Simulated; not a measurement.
The selenium ion Se3+, 31 electrons, occupied as [Ar] 3d10 4s2 4p1 (the NIST ground configuration).

Method: scalar-relativistic Kohn-Sham, LDA (Slater exchange, Perdew-Wang correlation), spin-unpolarised, spherical densities, finite nucleus; Fermi nuclear charge, rms radius 4.14 fm; computed with a radial shooting solver on a logarithmic mesh with Libxc functionals.

Energy parts (eV):
| part | energy |
|---|---|
| total | -65973.115 |
| kinetic | 67299.216 |
| electron-nucleus | -158019.996 |
| Hartree | 27021.009 |
| exchange-correlation | -2273.344 |

Orbitals (lengths in bohr, moments of r in powers of bohr; r(90%) holds 90 % of the orbital's charge):
| orbital | occ. | eigenvalue (eV) | <r^2> | r(90%) |
|---|---|---|---|---|
| 1s | 2 | -12520.83 | 0.002623 | 0.0789 |
| 2s | 2 | -1641.508 | 0.04541 | 0.303 |
| 2p | 6 | -1449.814 | 0.03591 | 0.280 |
| 3s | 2 | -249.1832 | 0.3806 | 0.858 |
| 3p | 6 | -189.2049 | 0.4081 | 0.903 |
| 3d | 10 | -89.7660 | 0.4896 | 1.04 |
| 4s | 2 | -49.6838 | 3.026 | 2.39 |
| 4p | 1 | -36.7480 | 3.994 | 2.77 |
| 4d | 0 | -19.6542 | 7.961 | 3.94 |
| 5s | 0 | -18.2593 | 14.78 | 5.16 |

The highest occupied level is 4p at -36.748 eV. Summed over all electrons, <r^2> = 18.46 bohr^2, which gives a Langevin (diamagnetic) susceptibility term of -14.6 x 10^-6 cm^3/mol. The density falls to 0.001 e/bohr^3 at r = 3.27 bohr. The electron density at the nucleus is 4.01e+04 e/bohr^3 (large components only).

Time and hardware: the calculation behind this took 0.08 s of wall time on one thread (processor not recorded).
